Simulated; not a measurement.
**Redistribution: C3H5F3 + CHF2I → C2H2F4 + C2H4FI**

Species: C3H5F3 (1,2,2-trifluoropropane) `CC(F)(F)CF`, singlet; CHF2I (difluoroiodomethane) `FC(F)I`, singlet; C2H2F4 (norflurane) `FCC(F)(F)F`, singlet; C2H4FI `CC(F)I`, singlet. The partners trade CH3 for F; both sit on C, so the bond types are kept.

Shapes, held fixed at every level: PBE0-D4/def2-TZVP. Flexible molecules stand in one conformer, not always the lowest. Programs: an electronic-structure code. The zero-point and thermal change to 298 K, harmonic and unscaled (PBE0-D4/def2-TZVP), is +0.2 kJ/mol.

```csv
level,kind,ΔH(298 K) (kJ/mol),less CCSD(T)/def2-TZVPP,core time (sum over the molecules)
HF/def2-SVP,Hartree–Fock,-31.5,-8.2,–
PBE-D4/def2-TZVPP,GGA,-16.6,+6.7,23 s
r2SCAN-D4/def2-TZVPP,meta-GGA,-19.5,+3.8,47 s
B3LYP-D4/def2-TZVPP,global hybrid,-17.3,+6.0,41 s
PBE0-D4/def2-TZVPP,global hybrid,-21.4,+1.9,26 s
wB97M-V/def2-TZVPP,range-separated hybrid,-19.5,+3.8,1.8 min
CCSD/def2-TZVPP,coupled cluster or CI,-23.8,-0.5,–
CCSD(T)/def2-TZVPP,coupled cluster or CI,-23.3,0.0,31 min
```

The highest level, CCSD(T)/def2-TZVPP, gives ΔH(298 K) = -23.3 kJ/mol; the levels span -31.5 to -16.6. The column of differences is taken from that level and isn't an error. No measured value is set beside it here. For atoms past krypton def2 sets carry core potentials with scalar relativity. Outer-core shells of I are correlated in most correlated rows, in sets that cover them unevenly. Core time is wall time times threads, on shared x86 and Arm servers, and rough.

Time and hardware: 32 timed runs behind this (inputs of 5 to 11 atoms) needed 1.4 s to 3.6 min of wall time each (median 5.5 s), on 2 to 4 threads of Arm Neoverse V2 (where recorded). Among them: PBE-D4/def2-TZVPP single point (4 runs), 1.4 to 3.1 s each; CCSD(T)/def2-TZVPP single point (4 runs), 42 s to 3.6 min each. The times give a sense of scale, and aren't a controlled comparison. Some hosts were shared, so the times are rough. The program was a development build.
